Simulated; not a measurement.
Reactions of BClH4Si (`B[SiH2]Cl`).

Gas-phase electronic energies from the program, PBE0-D4/def2-TZVP geometries. CCSD(T)/CBS adds triple-zeta CCSD(T) − MP2 to the extrapolated MP2 energy (def2 sets, frozen cores). This one scheme is used for every species. DFT in def2-TZVPP. B3LYP here is the variant with VWN-RPA as its local correlation; programs differ in this. Elements past krypton have def2 core potentials. For Sn outer-core shells are correlated without core-valence functions, which leaves a few kJ/mol of doubt a bond. Each species was taken in one conformer, which may not be the lowest.

```
                                                    reaction  B3LYP-D4 (kJ/mol)  CCSD(T)/CBS(def2) (kJ/mol)
           `B[SiH2]Cl` + `CC(N)=O` → `BNC(C)=O` + `[SiH3]Cl`               -139                        -141
`B[SiH2]Cl` + `ClB[CH2][SnH3]` → `B[SiH](Cl)[SnH3]` + `CBCl`                -30                         -26
 `B[SiH2]Cl` + `O[SiH](Cl)Cl` → `Cl[SiH2]O[SiH](Cl)Cl` + BH₃               -135                        -134
             `B[SiH2]Cl` + `NC(F)S` → `NC(S)[SiH2]Cl` + `BF`               -209                        -217
               `B[SiH2]Cl` + `CC(F)S` → `FB[SiH2]Cl` + `CCS`               -204                        -206
      `B[SiH2]Cl` + `OBS[SiH3]` → `B[SiH]([SiH3])Cl` + `OBS`                 40                          44
          `B[SiH2]Cl` + `O[SiH2]F` → `B[SiH2]O[SiH2]F` + HCl                -10                          -7
                `B[SiH2]Cl` + `NBPS` → `B[SiH](Cl)BN` + `PS`                  2                           5
                    `B[SiH2]Cl` + `OBF` → `B[SiH2]OBF` + HCl                 10                          11
                              `B[SiH2]Cl` → `BCl` + `[SiH2]`                205                         211
```

Largest T1 diagnostic: 0.015, for `BNC(C)=O`.

Wall-clock times of runs on species here (2 to 11 atoms): PBE0-D4/def2-TZVPP single point (29 runs), 0.2 to 8.5 s each on 2 to 4 threads, plus one NVIDIA H100 GPU for one of the runs; PBE0-D4/def2-TZVP vibrational analysis (24 runs), 0.9 s to 5.3 min each on 2 to 4 threads. They ran on various AMD EPYC, Arm Neoverse and Intel Xeon processors (where recorded). Some hosts and some GPUs were shared, so the times are rough. The program was a development build.
